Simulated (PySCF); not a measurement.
**Computed structure and properties of LrO(OH)**

System: LrO(OH) (singlet); start: template (C1). Method: PySCF 2.14.0, RKS PBE0, Lr Stuttgart RSC 1997 with ECP60, O def2-SVP, H def2-SVP; non-relativistic Hamiltonian with scalar-relativistic core potentials where named; density fitting; no spin-orbit coupling.

Input of the relaxation:

```python
mol = gto.M(atom='''
Lr     0.02662    -0.00031    -0.08975
O      1.65712    -0.00031     0.63995
O     -1.91238    -0.00031     0.77805
H     -2.87198     0.09029     0.83705''',
    basis={'Lr': 'Stuttgart RSC 1997', 'O': 'def2-SVP', 'H': 'def2-SVP'},
    ecp={'Lr': 'Stuttgart RSC 1997'},
    charge=0, spin=0)
mf = dft.RKS(mol, xc='PBE0')
mf.grids.atom_grid = (50, 194)  # f atoms: unpruned, at least (60, 302)
mf = mf.density_fit()  # fitting sets: Lr AutoAux, O def2-universal-JKFIT, H def2-universal-JKFIT
mf.conv_tol = 1e-08; mf.max_cycle = 55
mf.kernel(dm0)  # dm0: converged density of the start geometry
# quasi-Newton relaxation in Cartesian coordinates to a largest gradient under 0.00045 Eh/bohr, steps kept in the point group
```

Run from Python with OMP_NUM_THREADS=2; the lines above give its settings. Where DIIS fails, smearing, a level shift and second-order steps follow.
It took 3.4 min on 2 threads of Arm Neoverse N1, on a shared host, from the converged density of the start.

Course of the relaxation:

```csv
step,energy above end (eV),largest force component within the symmetry (eV/Å)
0,0.7676,3.989
1,0.4486,1.148
2,0.3256,1.329
3,0.2486,1.360
4,0.2027,1.467
5,0.1836,0.785
6,0.1651,0.867
7,0.1443,0.811
15,0.0035,0.194
16,0.0021,0.409
17,0.0004,0.084
18,0.0001,0.038
19,0.0000,0.028
20,0.0000,0.002
```
(The steps between are left out.)

Relaxed geometry (Cs):

```xyz
4

Lr   -0.0563   -0.0386   -0.4349
O     1.0825    0.0315    1.0180
O    -1.9245    0.0208    0.3317
H    -2.2023    0.0756    1.2505
```

```tsv
contact	Å
Lr1–O2 (O)	1.847
Lr1–O3 (OH)	2.020
```

On the finer grid (75, 302):

| Quantity | Value |
| --- | --- |
| HOMO | -6.58 eV |
| LUMO | -2.68 eV |
| Dipole about the centre of mass | 6.01 D |
| Set of Mulliken populations of Lr1 outside the core potential | s 4.38, p 12.30, d 11.47, f 14.12 |
| D3(BJ) dispersion energy (not in the energies) | -0.049 eV |

| atom | Mulliken (e) | Löwdin (e) | spin (e) |
| --- | --- | --- | --- |
| Lr1 | 0.73 | 0.27 | 0.00 |
| O2 | -0.48 | -0.24 | 0.00 |
| O3 | -0.47 | -0.14 | 0.00 |
| H4 | 0.22 | 0.11 | 0.00 |

A rough frequency check found all modes real, so this is a minimum.

Rigid scan of O along the line from its metal:

distance to O2 (Å), energy (eV) and a bar:
```
     1.55      2.781 ##############################
     1.65      1.029 ###########
     1.75      0.215 ##
     1.85      0.000 
     1.95      0.155 ##
     2.05      0.530 ######
     2.15      1.025 ###########
     2.30      1.858 ####################
```

Taking off one OH (charge -1, singlet; the rest: singlet) in vacuum, both parts rigid, costs 11.95 eV; the small basis without counterpoise inflates it. Most of it is the attraction of opposite charges; other ways to part are cheaper, and one spin state was tried for the rest.

Rigid scan of OH along the line from its metal:

```json
{"distance to O3 (Å)": "1.72", "energy (eV)": "1.530"}
{"distance to O3 (Å)": "1.82", "energy (eV)": "0.572"}
{"distance to O3 (Å)": "1.92", "energy (eV)": "0.121"}
{"distance to O3 (Å)": "2.02", "energy (eV)": "0.000"}
{"distance to O3 (Å)": "2.12", "energy (eV)": "0.089"}
{"distance to O3 (Å)": "2.22", "energy (eV)": "0.310"}
{"distance to O3 (Å)": "2.42", "energy (eV)": "0.950"}
{"distance to O3 (Å)": "2.72", "energy (eV)": "2.020"}
{"distance to O3 (Å)": "3.12", "energy (eV)": "3.228"}
{"distance to O3 (Å)": "3.62", "energy (eV)": "4.271"}
```

One start shape was tried, so this needn't be the lowest isomer.

No other spin state of this charge was computed.
